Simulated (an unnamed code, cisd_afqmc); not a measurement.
System: Sb₂, charge 1, doublet. Sb2+ (parent SMILES [Sb]#[Sb], doublet).
B3LYP-D3(BJ)/def2-TZVP minimum from the unnamed code:
```
Sb
Sb 1 2.5934
```
Charge +1, spin multiplicity 2.

Total energies in def2-SVP, 9 correlated electrons, 18 frozen orbitals. Radicals and triplets start from unrestricted determinants; spin-orbit coupling is neglected. Cores are frozen in correlated methods (noble-gas shells, and filled d and f shells in the p block). Past Kr the def2 sets carry scalar-relativistic core potentials. The Monte Carlo rows (phaseless AFQMC, CISD trial, step 0.005/hartree) carry one-sigma bars that omit the constraint's bias. Outlying blocks are dropped, and bars are widened where a walk drifts. Over all cases where full CI ran beside it in this data, AFQMC minus full CI had a median of +0.1 mEh and passed +0.4 mEh in a tenth of the cases. Spin-orbit terms, left out, reach several kcal/mol for Br and I, and more for heavier atoms. The UHF reference of Sb2+ (parent SMILES [Sb]#[Sb], doublet) is spin-contaminated (<S^2> up to 0.71 over the pure value in the sets run). The spin of Sb2+ (parent SMILES [Sb]#[Sb], doublet) was assumed, and the state is the lowest solution found for it.

```json
[
 {"method": "HF", "program": "unnamed code", "energy (Eh)": "-478.26788", "minus CCSDTQ (mEh)": "165.67"},
 {"method": "MP2", "program": "unnamed code", "energy (Eh)": "-478.38245", "minus CCSDTQ (mEh)": "51.10"},
 {"method": "CCSD", "program": "unnamed code", "energy (Eh)": "-478.42039", "minus CCSDTQ (mEh)": "13.15"},
 {"method": "CCSD(T)", "program": "unnamed code", "energy (Eh)": "-478.42936", "minus CCSDTQ (mEh)": "4.19"},
 {"method": "CCSDT(Q)", "program": "unnamed code", "energy (Eh)": "-478.43357", "minus CCSDTQ (mEh)": "-0.02"},
 {"method": "CCSDTQ", "program": "unnamed code", "energy (Eh)": "-478.43355", "minus CCSDTQ (mEh)": "0.00"},
 {"method": "AFQMC/CISD", "program": "cisd_afqmc", "energy (Eh)": "-478.4290 ± 0.0003", "minus CCSDTQ (mEh)": "4.6 ± 0.3"}
]
```

Rough core times of the unnamed code's runs on a shared machine: CCSD(T) 50 s, CCSDT(Q) 2 min, CCSDTQ 30 min.
